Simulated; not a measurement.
Program: an electronic-structure code.

Input file:

```yaml
crystal:
  periodic: [false, false, false]
  atoms:
    - { symbol: C, position_ang: [-1.55036, -1.183568, 0.66473] }
    - { symbol: S, position_ang: [-0.230598, -0.724097, 1.841654] }
    - { symbol: Ge, position_ang: [0.929969, 0.796116, 0.708897] }
    - { symbol: Al, position_ang: [1.516634, 0.379553, -1.69269] }
    - { symbol: Br, position_ang: [-0.458475, 2.702115, 0.306366] }
    - { symbol: H, position_ang: [-1.145462, -1.63795, -0.236807] }
    - { symbol: H, position_ang: [-2.15573, -0.317616, 0.407637] }
    - { symbol: H, position_ang: [-2.175181, -1.912343, 1.175821] }
    - { symbol: H, position_ang: [1.985118, 1.276205, 1.707246] }
    - { symbol: H, position_ang: [2.795087, 1.076509, -2.295573] }
    - { symbol: H, position_ang: [0.554398, -0.512023, -2.566683] }
basis:
  gaussian: { orbitals: def2-SVP }
hamiltonian:
  xc: hf
neb:
  order_check: false
  images: 7
  f_tol: 0.03
  max_iterations: 8
  initial_path: idpp
  optimiser: fire
  climbing: true
  final_atoms:
    - { symbol: C, position_ang: [-1.55036, -1.183568, 0.66473] }
    - { symbol: S, position_ang: [-0.230598, -0.724097, 1.841654] }
    - { symbol: Ge, position_ang: [0.929969, 0.796116, 0.708897] }
    - { symbol: Al, position_ang: [1.516634, 0.379553, -1.69269] }
    - { symbol: Br, position_ang: [-0.458475, 2.702115, 0.306366] }
    - { symbol: H, position_ang: [-1.145462, -1.63795, -0.236807] }
    - { symbol: H, position_ang: [-2.15573, -0.317616, 0.407637] }
    - { symbol: H, position_ang: [-2.175181, -1.912343, 1.175821] }
    - { symbol: H, position_ang: [1.985118, 1.276205, 1.707246] }
    - { symbol: H, position_ang: [2.795087, 1.076509, -2.295573] }
    - { symbol: H, position_ang: [0.554398, -0.512023, -2.566683] }
```

Launched with:

```bash
$ dft run input.yaml --threads 2 --pin off --max-ram 3072MiB --backend cpu --events-out ev --progress --plain --runs-dir out
```

Task: What happens when this is run?

Result: The program refused the input.

```
Error: invalid value for `neb.final_atoms`: is identical to crystal.atoms — the two endpoints must differ for a path to exist
```

The run behind this (11 atoms in its input) lasted 0.02 s of wall time on 2 threads of Intel Xeon Platinum 8488C (Sapphire Rapids). The host was shared, so the time is rough. The program was a development build.
